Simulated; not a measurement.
Values are calculated unless marked as measured or tabulated.
Problem. Isoelectronic series with 7 electrons, each ion in its NIST ground configuration. Level of theory: Dirac Kohn-Sham, PBE, spin-unpolarised, spherical densities, point nucleus; open shells are shared between the two j in proportion to 2j + 1 (a radial shooting solver on a logarithmic mesh with Libxc functionals). Total energies (hartree) and mean radii <r> (bohr):

| ion | configuration | E (hartree) | 2p3/2 | 2p1/2 | 2s1/2 |
|---|---|---|---|---|---|
| K12+ | [He] 2s2 2p3 | -510.58909 | 0.3168 | 0.3148 | 0.3601 |
| Br28+ | [He] 2s2 2p3 | -1870.40278 | 0.1564 | 0.1530 | 0.1800 |
| Tc36+ | [He] 2s2 2p3 | -2888.06184 | 0.1246 | 0.1204 | 0.1427 |
| Sb44+ | [He] 2s2 2p3 | -4145.54890 | 0.1034 | 0.09839 | 0.1174 |
| Pr52+ | [He] 2s2 2p3 | -5658.6403 | 0.08817 | 0.08239 | 0.09888 |
| Ho60+ | [He] 2s2 2p3 | -7448.3219 | 0.07673 | 0.07010 | 0.08467 |
| Re68+ | [He] 2s2 2p3 | -9542.6943 | 0.06779 | 0.06027 | 0.07332 |
| Bi76+ | [He] 2s2 2p3 | -11980.0491 | 0.06060 | 0.05213 | 0.06394 |
| Pa84+ | [He] 2s2 2p3 | -14814.1038 | 0.05467 | 0.04518 | 0.05597 |
| Es92+ | [He] 2s2 2p3 | -18123.5677 | 0.04970 | 0.03908 | 0.04900 |
| Bh100+ | [He] 2s2 2p3 | -22031.4218 | 0.04546 | 0.03356 | 0.04275 |

Estimate the row of Co20+ ([He] 2s2 2p3).

Solution. E (hartree) -1080.78087; 2p3/2 0.2095; 2p1/2 0.2068; 2s1/2 0.2410.

Time and hardware: 12 timed runs behind this took 0.04 s of wall time each, on one thread (processor not recorded).
